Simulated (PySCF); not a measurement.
Species: ZrCp(NH2)3, C₅H₁₁N₃Zr (singlet state).
SMILES: `[NH2][Zr+]1234([NH2])([NH2])<-[cH]5[cH]->1[cH]->2[cH-]->3[cH]->45`

The closed-shell ground state was solved at several levels (PySCF, density fitting, gas phase). Isolated species at its PBE0-D3(BJ)/def2-SVP geometry, gas phase. Atoms past krypton carry effective core potentials; spin–orbit coupling is left out.

```
                          level  basis functions  total energy (Eh)  HOMO (eV)  LUMO (eV)  gap (eV)  dipole (D)
                B3LYP/def2-SVPD              282          -408.3802      -6.46      -0.24      6.22        0.04
PBE0/pcSseg-1 (def2-TZVP on Zr)              231          -408.1317      -6.57       0.09      6.66        0.24
```

Problem. What might B3LYP/pcSseg-1 (def2-TZVP on Zr) (231 basis functions) give for the same quantities?

Solution. Total energy -408.5913 Eh, HOMO -6.33 eV, LUMO -0.11 eV, gap 6.22 eV, dipole 0.28 D.

Problem. How far do the dipole and the HOMO energy spread over the levels?

Solution. The dipole runs from 0.04 to 0.28 D (mean 0.18 D) and the HOMO from -6.57 to -6.33 eV.

Wall-clock times with 20 atoms in the input: B3LYP/pcSseg-1 Zr:def2-TZVP NMR shielding, 56 s; PBE0/pcSseg-1 Zr:def2-TZVP NMR shielding, 63 s; TDDFT B3LYP/def2-SVPD, 2 min. They ran on one thread of Arm Neoverse V1. This isn't a like-for-like benchmark. The hosts were shared, so the times are rough.
